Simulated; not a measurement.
Values are calculated unless marked as measured or tabulated.
Rn64+, 22 electrons, occupied as [Ar] 3d4.

Level of theory: non-relativistic Kohn-Sham, TPSS, spin-polarised, spherical densities, point nucleus; open shells are filled with parallel spins first (spin-orbit coupling, left out, can overturn this in heavy ions); meta-GGA in the generalised Kohn-Sham scheme; relativity is left out, which matters for an element this heavy (a radial shooting solver on a logarithmic mesh with Libxc functionals).

Energy parts (eV):
part                       energy
total                  -481055.22
kinetic                 481024.24
electron-nucleus      -1014920.26
Hartree                  58804.86
exchange-correlation     -5964.06

Orbitals (lengths in bohr, moments of r in powers of bohr):
| orbital | occ. | eigenvalue (eV) | <r^2> | <1/r> | <r> | <r^4> |
|---|---|---|---|---|---|---|
| 1s up | 1 | -91946.49 | 0.0004132 | 85.47 | 0.01759 | 4.298e-07 |
| 1s down | 1 | -91946.44 | 0.0004132 | 85.47 | 0.01759 | 4.298e-07 |
| 2s up | 1 | -19403.84 | 0.006292 | 20.33 | 0.07333 | 0.00006582 |
| 2s down | 1 | -19377.04 | 0.006282 | 20.36 | 0.07327 | 0.00006562 |
| 2p up | 3 | -18912.94 | 0.004627 | 20.34 | 0.06190 | 0.00004088 |
| 2p down | 3 | -18893.28 | 0.004617 | 20.36 | 0.06184 | 0.00004071 |
| 3s up | 1 | -7636.370 | 0.03485 | 8.413 | 0.1752 | 0.001761 |
| 3s down | 1 | -7612.219 | 0.03498 | 8.387 | 0.1755 | 0.001774 |
| 3p up | 3 | -7429.680 | 0.03152 | 8.366 | 0.1654 | 0.001497 |
| 3p down | 3 | -7401.862 | 0.03166 | 8.338 | 0.1658 | 0.001510 |
| 3d up | 4 | -7084.981 | 0.02338 | 8.269 | 0.1424 | 0.0009028 |
| 3d down | 0 | -7047.127 | 0.02351 | 8.252 | 0.1428 | 0.0009143 |

The highest occupied level is 3d up at -7085.0 eV. Spin moment in Bohr magnetons: 4.

Timing: the run behind this took 0.13 s of wall time on one thread (processor not recorded).
